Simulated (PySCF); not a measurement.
## Peak assignment

Structure with atom numbers: `[O:1]=[N+:2]([O-:3])[c:4]1[cH:5][cH:6][c:7]([Cl:8])[cH:9][cH:10]1`. Hydrogens are named by the atom that carries them.

PySCF 2.14 calculation with GFN2-xTB geometry and GIAO PBE0/pcSseg-1 shieldings; non-relativistic Hamiltonian, a single conformation, isolated molecule, one averaged value for each set of equivalent atoms.

Scale: ¹³C (186.93 ppm) and ¹H (31.72 ppm) vs TMS (reference shieldings calculated alike).

(1) Assign these signals to the numbered atoms. ¹³C{¹H} NMR (computed): δ 154.6 (C), 149.3 (C), 135.2 (CH), 133.2 (CH).

(2) Assign these signals to the numbered atoms. ¹H NMR (300 MHz, computed): δ 8.71 (d, 2H), 7.75 (d, 2H).

Results:

(1) 
154.6 → C7, aromatic carbon bearing chlorine
149.3 → C4, aromatic carbon bearing nitrogen: the electronegative substituent deshields the carbon that carries it
135.2 → C6/C9, aromatic CH: the aromatic region
133.2 → C5/C10, aromatic CH

C6/C9 and C5/C10 lie closer than the usual error of such a calculation, so a measured spectrum could show them in the other order.

(2) 
8.71 → H(C5)/H(C10), hydrogen on an aromatic CH: ring-current deshielding
7.75 → H(C6)/H(C9), hydrogen on an aromatic CH

Carbons that carry Cl, above all several Cl atoms, come out too deshielded, partly because spin–orbit coupling is missing. Shifts are as computed. Against solution values, carbons near 30 ppm lie about +3 ppm off and those near 130 ppm about +5 ppm; carbons on Cl a further +6 ppm. Of 1211 compounds with measured shifts, 218 miss one by over three times the rms of a fit or turn the order of signals round; such compounds aren't used in these exercises. Multiplicities follow the n + 1 count of equivalent neighbours, as no J values were calculated; m marks all less simple cases, F and P coupling included.

The PBE0/pcSseg-1 NMR shielding run behind this (14 atoms in its input) needed 52 s of wall time on one thread of Intel Xeon Platinum 8375C, with a peak memory of 0.84 GiB. The host was shared, so the time is rough.
